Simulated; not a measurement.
Dispersion coefficients C6 (hartree bohr^6) between ground-configuration atoms and ions, from the Casimir-Polder integral (3/pi) of alpha_A(iw) alpha_B(iw). Method: scalar-relativistic Kohn-Sham, PBE, spin-polarised, spherical densities, finite nucleus; open shells are filled with parallel spins first (spin-orbit coupling, left out, can overturn this in heavy ions); Fermi nuclear charge, rms radius of each element as measured or else 0.836 A^(1/3) + 0.57 fm; computed with a radial shooting solver on a logarithmic mesh with Libxc functionals. Response by self-consistent Sternheimer equations with the Hartree and adiabatic LDA kernel, the relativistic mass of each level held fixed and spin-orbit coupling left out. For heavy and open-shell atoms this level of theory can miss by tens of per cent.

C6      Mo+   Fe2+     Ta    As+     Bk    Zr+
Mo+   144.9
Fe2+  39.35  11.99
Ta    365.7  89.96   1010
As+   120.5  32.64  301.7  101.0
Bk    489.3  116.6   1402  399.1   1988
Zr+   247.6  61.17  683.0  203.9  949.0  461.9

Static polarisabilities (bohr^3): Mo+ ([Kr] 4d5) 22.29, Fe2+ ([Ar] 3d6) 4.128, Ta ([Xe] 4f14 5d3 6s2) 80.10, As+ ([Ar] 3d10 4s2 4p2) 16.65, Bk ([Rn] 5f9 7s2) 133.0, Zr+ ([Kr] 4d2 5s1) 55.05. The combination rule 2 Ca Cb / ((alpha_b/alpha_a) Ca + (alpha_a/alpha_b) Cb) gives 197.0 for Zr+-As+, against 203.9 from the integral.

Timing: 6 timed runs behind this took 1.2 to 4.5 s of wall time each (median 1.9 s), on one thread (processor not recorded).
